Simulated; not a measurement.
Reactions of `O=CNCF`.

Isolated molecules relaxed with PBE0-D4/def2-TZVP; ΔE leaves out vibrations. CBS: MP2 limit from def2 TZ/QZ plus the TZ coupled-cluster correction, frozen cores. This one scheme is used for every species. Double bonds are as drawn, so ΔE can hold a change between cis and trans. DFT in def2-TZVPP. B3LYP here is the variant with VWN-RPA as its local correlation; programs differ in this. For Ge outer-core shells are correlated without core-valence functions, which leaves a few kJ/mol of doubt a bond. Scalar relativity is left out up to krypton. One conformer a species, not always the lowest.

| reaction | B2PLYP (kJ/mol) | B3LYP-D4 (kJ/mol) | CCSD(T)/CBS(def2) (kJ/mol) |
| --- | --- | --- | --- |
| `O=CNCF` → `NC1(F)CO1` | 124 | 127 | 112 |
| `O=CNCF` → `FC1NCO1` | 135 | 139 | 120 |
| `O=CNCF` → `N/C(O)=C\F` | 98 | 94 | 87 |
| `O=CNCF` → `OC/N=C\F` | 87 | 88 | 79 |
| `O=CNCF` + `[NH2][GeH3]` → `O=C[NH][GeH3]` + `NCF` | -24 | -25 | -24 |
| `O=CNCF` + `N=CF` → `F/C=N\CF` + `NC=O` | 8 | 6 | 13 |
| `O=CNCF` → `C/N=C(/O)F` | 37 | 38 | 33 |
| `O=CNCF` → `NC=O` + `[CH]F` | 366 | 366 | 366 |
| `O=CNCF` + `OCS` → `O=COCS` + `NCF` | -11 | -9 | -10 |
| `O=CNCF` + H₂ → `CNC=O` + H–F | -82 | -77 | -89 |

Largest T1 diagnostic: 0.018, for `[CH]F`.

Wall-clock times of runs on species here (2 to 9 atoms): PBE0-D4/def2-TZVPP single point (18 runs), 0.05 to 4 s each; PBE0-D4/def2-TZVP vibrational analysis (17 runs), 0.15 s to 3 min each. They ran on 2 to 4 threads of various AMD EPYC, Arm Neoverse and Intel Xeon processors (where recorded). Some hosts were shared with other jobs. The program was a development build.
